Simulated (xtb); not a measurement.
CH$_{2}$NS, charge +1, triplet, at a GFN2-xTB geometry of the parent state (a state made from the parent by changing its charge; the spin is typed, not shown lowest); GFN0-xTB (xtb 6.7.1).

The xtb input:
```
$ xtb mol.xyz --gfn 0 --chrg 1 --uhf 2 --json

# file mol.xyz
5

N     -1.58263000    -0.00053854     0.04940306
C     -0.36981097    -0.48496081     0.00133664
S      1.09135866     0.15905915    -0.03072676
H     -1.79109446     0.99541301     0.07687985
H     -2.37336827    -0.62682478     0.06090696
```

What the program printed (banner, timings and long lists left out):

```
   ID    Z sym.   atoms
    1    7 N      1
    2    6 C      2
    3   16 S      3
    4    1 H      4, 5

           -------------------------------------------------
          |                Calculation Setup                |
           -------------------------------------------------

           -------------------------------------------------
          |                 G F N 0 - x T B                 |
           -------------------------------------------------

          ...................................................
          :                      SETUP                      :
          :.................................................:
          :  # basis functions                  22          :
          :  # atomic orbitals                  21          :
          :  # shells                           11          :
          :  # electrons                        16          :
          :  electronic temp.          300.0000000     K    :
          :  accuracy                    1.0000000          :
          :  -> integral cutoff          0.2500000E+02      :
          :  -> integral neglect         0.1000000E-07      :
          ...................................................

         :::::::::::::::::::::::::::::::::::::::::::::::::::::
         ::                     SUMMARY                     ::
         :::::::::::::::::::::::::::::::::::::::::::::::::::::
         :: total energy              -7.475928925982 Eh    ::
         :: gradient norm              0.041771797036 Eh/a0 ::
         :: HOMO-LUMO gap              1.865125546511 eV    ::
         ::.................................................::
         :: H0 energy                 -8.950637530360 Eh    ::
         :: repulsion energy           0.101735053269 Eh    ::
         :: electrostat energy         1.385859842979 Eh    ::
         :: -> Gsolv                   0.000000000000 Eh    ::
         ::    -> Gsasa                0.000000000000 Eh    ::
         ::    -> Gshift               0.000000000000 Eh    ::
         :: dispersion energy         -0.000683224274 Eh    ::
         :: short-range corr.         -0.012203067597 Eh    ::
         :: add. restraining           0.000000000000 Eh    ::
         :: total charge               1.000000000000 e     ::
         :::::::::::::::::::::::::::::::::::::::::::::::::::::

           -------------------------------------------------
          |                Property Printout                |
           -------------------------------------------------

    * Orbital Energies and Occupations

         #    Occupation            Energy/Eh            Energy/eV
      -------------------------------------------------------------
         1        2.0000           -0.7427433             -20.2111
         2        2.0000           -0.7119820             -19.3740
         3        2.0000           -0.6069077             -16.5148
         4        2.0000           -0.5766351             -15.6910
         5        2.0000           -0.5196845             -14.1413
         6        2.0000           -0.4951178             -13.4728
         7        2.0000           -0.4415164             -12.0143
         8        1.0000           -0.4167876             -11.3414
         9        1.0000           -0.3446764              -9.3791 (HOMO)
        10                         -0.2761343              -7.5140 (LUMO)
        11                         -0.1759266              -4.7872
        12                         -0.1587313              -4.3193
        13                         -0.0997579              -2.7146
        14                         -0.0364556              -0.9920
        15                         -0.0357395              -0.9725
        16                          0.0058188               0.1583
        17                          0.0655554               1.7839
        18                          0.2305119               6.2725
        19                          0.2533774               6.8947
        20                          0.3506641               9.5421
        21                          0.8672889              23.6001
      -------------------------------------------------------------
                  HL-Gap            0.0685421 Eh            1.8651 eV
             Fermi-level            0.0000000 Eh            0.0000 eV

     #   Z          covCN         q      C6AA      α(0)
     1   7 N        2.670    -0.964    48.782    10.457
     2   6 C        1.886     0.518    20.915     7.378
     3  16 S        1.016     0.317   126.848    19.052
     4   1 H        0.860     0.556     0.276     0.823
     5   1 H        0.860     0.573     0.261     0.801

 Mol. C6AA /au·bohr⁶  :        566.848492
 Mol. C8AA /au·bohr⁸  :      19480.857155
 Mol. α(0) /au        :         38.510902

Wiberg/Mayer (AO) data.
largest (>0.10) Wiberg bond orders for each atom

 ---------------------------------------------------------------------------
     #   Z sym  total        # sym  WBO       # sym  WBO       # sym  WBO
 ---------------------------------------------------------------------------
     1   7 N    3.736 --     2 C    1.585     5 H    0.954     4 H    0.932
                             3 S    0.265
     2   6 C    3.473 --     3 S    1.853     1 N    1.585
     3  16 S    2.165 --     2 C    1.853     1 N    0.265
     4   1 H    0.972 --     1 N    0.932
     5   1 H    0.999 --     1 N    0.954
 ---------------------------------------------------------------------------

Topologies differ in total number of bonds
Writing topology from bond orders to xtbtopo.mol

 dipole moment from electron density (au)
     X       Y       Z
  -1.6287   0.3609   0.0585  total (Debye):    4.243

           -------------------------------------------------
          | TOTAL ENERGY               -7.475928925982 Eh   |
          | GRADIENT NORM               0.041771797036 Eh/α |
          | HOMO-LUMO GAP               1.865125546511 eV   |
           -------------------------------------------------

normal termination of xtb
```
